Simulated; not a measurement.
Trial structure: [Al(Me)2H]+ (intended: bonds 2 Al–C, 1 Al–H, 6 C–H), every atom displaced at random, sigma 0.10 A.

```xyz
10

Al     0.6747    -0.1218    -0.4732
C     -0.3438    -1.7334     0.5664
H     -0.3760    -2.5852    -0.1453
H     -1.6157    -1.5977     0.5943
H     -0.0695    -2.0246     1.3553
C     -0.0287     1.6839    -0.3357
H      0.7697     2.4724    -0.8802
H      0.2131     2.2014     1.0332
H     -1.1097     2.0048    -0.5114
H      1.8858    -0.2998    -1.2034
```
Charge +1, spin multiplicity 2.

Q: Where does a relaxation with PBE/def2-TZVP, unrestricted take it?

A: After 18 energy evaluations the energy has fallen by 387.2 kJ/mol and the intended bonds are there. Against the start: Newly counted as bonds: C6–H8 (1.48 → 1.10 Å). The end point (C1): very flat minimum (lowest mode 7 cm⁻¹; its symmetry is not resolved).

Final geometry:
```xyz
10

Al     0.8552    -0.1701    -0.4406
C     -0.4714    -1.4542     0.4641
H     -0.6855    -2.0922    -0.4101
H     -1.3542    -0.9964     0.9130
H      0.2317    -1.8958     1.1912
C     -0.1218     1.5863    -0.1641
H      0.5797     2.2098    -0.7504
H     -0.1234     1.8174     0.9079
H     -1.1291     1.5415    -0.5914
H      2.2187    -0.5463    -1.1196
```

At the end point <S²> = 0.76. Bonds are judged by distance (1.2 times the sum of covalent radii, 1.32 for bridging hydrogen, 1.5 where pieces are held stiffly; atoms across a flat four-ring of two O, N, S or halogen bridges, and doubly bridged s-block atoms, are not joined).
